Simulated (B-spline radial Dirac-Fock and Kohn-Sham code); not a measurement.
**Atomic SCF run for No**

ΔSCF core binding energies without Breit or QED terms, calculated with a radial B-spline solver. Keys: rel is the Hamiltonian (dirac, or spin-free x2c and nr, where L3 and M5 stand for the whole 2p and 3d shells), method is hf or an exchange,correlation pair (spin-unpolarised, also for the hole states), nuc the nuclear model, radius_factor scales its radius, rmax is the box in bohr, h the logarithmic mesh step, order the B-spline order, points the quadrature points per cell, c_factor scales the speed of light, and damp, ndamp, maxit and tol steer the iteration. The run stops when the commutator error falls below 10·tol·max(1, Z/10), or the numerical noise floor, and the energy has settled to about 1e-8 Ha; the virial ratio is −V/T.

Input (task.json):

```json
{"items": [{"Z": 102, "q": 0, "cfg": [[1, 0, 2], [2, 0, 2], [2, 1, 6], [3, 0, 2], [3, 1, 6], [3, 2, 10], [4, 0, 2], [4, 1, 6], [4, 2, 10], [4, 3, 14], [5, 0, 2], [5, 1, 6], [5, 2, 10], [5, 3, 14], [6, 0, 2], [6, 1, 6], [7, 0, 2]], "A": 259, "rrms": 5.8989, "do": "settings", "holes": ["K", "L3", "M5"],
  "settings": [{"rel": "dirac", "method": "hf", "nuc": "fermi", "radius_factor": 1.0, "rmax": 45.0, "h": 0.3, "order": 9, "points": 10, "c_factor": 1.0, "maxit": 60, "damp": 0.5, "ndamp": 3, "tol": 1e-08}]}]}
```

Command: `python xray2_run.py task.json out`

Ground-state iterations:

```
iter   energy (Ha)        error
   1   -36736.28662217  5.60e+00
   2   -36652.64455782  1.13e+00
   3   -36727.62746133  8.44e-01
   4   -36740.04732747  1.92e-01
   5   -36657.13911575  1.11e+00
   6   -36740.63096962  7.69e-02
   7   -36740.64314418  6.78e-02
   8   -36740.67904545  6.18e-02
   9   -36740.79404429  1.06e-02
  10   -36740.79895380  1.84e-03
  11   -36740.79913045  4.47e-04
  12   -36740.79914681  7.30e-05
  13   -36740.79914731  1.10e-05
  14   -36740.79914731  5.38e-07
```

The ground state converged in 14 iterations, with total energy -36740.79915 Ha, virial ratio 1.76629 and highest orbital energy -5.70 eV. ΔSCF binding energies: K (1s) 150269.4 eV, L3 (2p3/2) 21937.0 eV, M5 (3d5/2) 4757.5 eV.
